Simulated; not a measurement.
`C=C(S)Cl` and `C=C([SiH3])S` differ in one atom or group.

PBE0-D4/def2-TZVP geometries, multiplicity 1. Each molecule was computed in one conformer, which needn't be the lowest.

| property | `C=C(S)Cl` |
| --- | --- |
| HOMO energy (PBE0/def2-TZVPP) / eV | -7.01 |
| HOMO–LUMO gap (PBE/def2-TZVPP) / eV | 4.33 |
| HOMO energy (B3LYP/def2-TZVPP) / eV | -6.78 |
| size of the dipole moment (PBE/def2-TZVPP) / D | 0.60 |
| LUMO energy (PBE0/def2-TZVPP) / eV | -0.59 |
| HOMO–LUMO gap (ωB97M-V/def2-TZVPP) / eV | 10.67 |

Question: What does the change do to each property? (An estimate is asked.)

Answer: the program gave:
```tsv
property	`C=C([SiH3])S`	shift
HOMO energy (PBE0/def2-TZVPP) / eV	-6.69	0.32
HOMO–LUMO gap (PBE/def2-TZVPP) / eV	4.13	-0.20
HOMO energy (B3LYP/def2-TZVPP) / eV	-6.46	0.32
size of the dipole moment (PBE/def2-TZVPP) / D	1.08	0.48
LUMO energy (PBE0/def2-TZVPP) / eV	-0.55	0.04
HOMO–LUMO gap (ωB97M-V/def2-TZVPP) / eV	10.34	-0.33
```

The zero-point energy changes by 63.1 kJ/mol with +9 modes. Dipoles are sizes alone; their direction can turn.

B3LYP here is the variant with VWN-RPA as its local correlation; programs differ in this.

Positive LUMOs are unbound, so they and the gaps depend on the basis.

Wall times of runs on species here (7 to 10 atoms): PBE0-D4/def2-TZVPP single point (2 runs), 2.2 to 4.2 s each; PBE0-D4/def2-TZVP vibrational analysis (2 runs), 75 s to 2.9 min each. They ran on 2 threads of Arm Neoverse V2. The hosts were shared, so the times are rough. The program was a development build.
